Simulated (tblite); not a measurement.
C3H8N2OSi.
Numbering: `[O:1]=[CH:2][SiH:3]1[NH:4][CH2:5][CH2:6][NH:7]1` (hydrogens: H8 on C2; H9 on Si3; H10 on N4; H11, H12 on C5; H13, H14 on C6; H15 on N7)

Geometry (GFN2-xTB, Å), atoms numbered from 1 in this order:
```
atom  x, y, z in Å
O1     3.4898   -1.0272    0.0003
C2     2.4819   -0.5453   -0.4519
Si3    0.7667   -0.7407    0.3756
N4     0.0819    0.6566    1.1069
C5    -1.0650    1.1612    0.3819
C6    -1.5938   -0.0102   -0.4443
N7    -0.4268   -0.7591   -0.8648
H8     2.5522    0.0744   -1.3742
H9     0.8097   -1.8111    1.3740
H10    0.5811    1.3521    1.6339
H11   -1.8282    1.5199    1.0799
H12   -0.7876    1.9900   -0.2820
H13   -2.1514    0.3427   -1.3159
H14   -2.2627   -0.6233    0.1730
H15   -0.6522   -1.5720   -1.4144
```

Computed with GFN2-xTB (tblite): harmonic, unscaled wavenumbers at the GFN2-xTB geometry, gas phase. Against measured fundamentals such values can be off by several per cent, at times by over 20. Modes of hydrogen on silicon can be 10 to 20 % off. One conformer, not necessarily the lowest.

Harmonic wavenumbers (cm⁻¹): 57.9, 86.3, 138.9, 188.6, 221.2, 311.4, 378.2, 454.4, 539.5, 589.4, 628.7, 686.7, 702.0, 745.8, 858.0, 873.5, 894.1, 961.8, 1078.9, 1090.9, 1146.1, 1165.0, 1181.0, 1252.7, 1261.3, 1337.8, 1356.6, 1372.0, 1486.4, 1496.3, 1751.7, 2246.1, 2672.8, 2870.9, 2886.2, 2932.1, 2950.5, 3476.4, 3493.9.

A = 5311, B = 1378, C = 1223 MHz; mass 116.041 u (most abundant isotopes); point group C1, symmetry number 1.

Question: Zero-point energy?

Answer: ½Σν̃ = 24911 cm⁻¹ = 71.22 kcal/mol.

Question: Give the ideal-gas entropy at 400 K and 1 bar in the rigid-rotor, harmonic-oscillator model (classical rotation).

Answer: Translation 41.65, rotation 28.85, vibration 29.93: S = 100.4 cal/(mol K).

Question: And Cp and H(400 K) − H(0)?

Answer: Cp = 39.71 cal/(mol K), of which vibrations give 31.76 (their classical limit is 39 R = 77.5); H(400 K) − H(0) = 9.52 kcal/mol without the zero-point energy, 6.34 from vibrations.

Question: Blend soft modes into free rotors: weight 1/[1 + (100 cm⁻¹/ν̃)⁴] for the oscillator and the rest for a rotor with moment μB/(μ + B), μ = h/(8π²ν), B = 10⁻⁴⁴ kg m². What vibrational entropy results?

Answer: 27.86 cal/(mol K) in place of 29.93, which changes −T·S at 400 K by +0.83 kcal/mol.

Question: How do the functions run with temperature in this model?

Answer: 
```tsv
T (K)	S (cal/(mol K))	Cp (cal/(mol K))	H − H(0) (kcal/mol)	G − H(0) (kcal/mol)	ln q(vib)
100	65.6	16.0	1.17	-5.39	1.19
200	79.0	23.7	3.15	-12.65	3.13
300	90.2	31.9	5.93	-21.12	5.10
500	110.0	46.3	13.83	-41.18	9.08
800	135.0	59.7	29.92	-78.06	14.85
1000	148.9	65.5	42.46	-106.49	18.44
```

q(vib) and H(0) count from the zero-point level.

Question: Which modes carry the vibrational entropy at 400 K?

Answer: 57.9 cm⁻¹: 5.11; 86.3 cm⁻¹: 4.32; 138.9 cm⁻¹: 3.39; 188.6 cm⁻¹: 2.80; 221.2 cm⁻¹: 2.49; 311.4 cm⁻¹: 1.86 cal/(mol K); the other 33 give 9.96 together.

Question: What must be added to the electronic energy to get the Gibbs energy at 400 K and 1 bar?

Answer: ZPE + [H(400 K) − H(0)] − T·S = 71.22 + 9.52 − 40.17 = 40.57 kcal/mol.

Hindered rotation and anharmonicity are outside this model. Other conformers, if any are populated, would add a mixing term that is left out. The structure is chiral; the term R ln 2 for an equal mix with its mirror image is left out.

On an Intel Xeon at 2.50 GHz with one thread, on a shared host, this took 1.5 s. The figure is for the frequency step alone.
